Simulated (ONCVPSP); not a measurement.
## How hard is this neodymium (Nd) ONCV potential?

```json
{"Element": "Nd", "Generator": "ONCVPSP 4.0.1", "Type": "optimised norm-conserving Vanderbilt (ONCV)", "Functional": "PBE", "Relativity": "scalar-relativistic", "Frozen core": "[Kr]", "Valence charge": "24", "Reference configuration": "4d10 4f4 5s2 5p6 6s1 (charge +1)", "Partial waves": "5s+6s: rc 2.70 bohr, ncon 3, nbas 6, qcut 3.6 1/bohr, 2 projectors; 5p: rc 2.30 bohr, ncon 4, nbas 8, qcut 6.4 1/bohr, 2 projectors, debl 1.7 Ha; 4d: rc 0.70 bohr, ncon 3, nbas 6, qcut 12 1/bohr, 2 projectors, debl 2 Ha; 4f: rc 1.45 bohr, ncon 4, nbas 9, qcut 12.6 1/bohr, 2 projectors, debl 2.9 Ha", "Local potential": "polynomial inside 0.50 bohr (lpopt 5, dvloc0 2 Ha)", "Core correction": "Teter function, fcfact 1.5, rcfact 1.75"}
```

In the d channel the program set the typed energies aside and used -4.504, 0.250 Ha.

Question: For each optimised wave give the share of its norm inside rc, the residual kinetic energy above qcut (Ha) and the cutoffs (Ha) for errors of 10, 1, 0.1 and 0.01 mHa per electron.

Answer:

```csv
wave,norm inside rc,residual KE,10 mHa,1 mHa,0.1 mHa,0.01 mHa
5s,0.982,8.7e-06,2.3,3.2,3.9,6.3
6s,0.138,6.6e-05,2.0,2.9,6.0,16.4
5p,0.843,9.5e-08,4.5,11.6,14.7,16.9
p projector 2,0.091,5.4e-07,4.3,11.8,15.4,17.9
4d,0.532,7.6e-03,69.7,137.8,271.4,not reached
d projector 2,0.013,5.5e-04,48.7,67.2,83.3,140.9
4f,0.780,5.7e-06,54.9,63.0,69.6,76.8
f projector 2,0.101,8.9e-06,55.9,65.4,72.8,79.8
```

The occupied waves need 138 Ha and 271 Ha for 1 and 0.1 mHa. Note: ghosts flagged at negative energy: s at -1035.8 eV, s at -88.0 eV, p at -650.2 eV; no localised positive-energy state flagged. A true bound ghost makes a file unfit for plane-wave use. Tests left out (the all-electron energies of this program are off by 10 to 40 meV for near-neutral 4f atoms).

Timing: the ONCVPSP run behind this took 5.2 s (wall time) on one thread (processor not recorded).
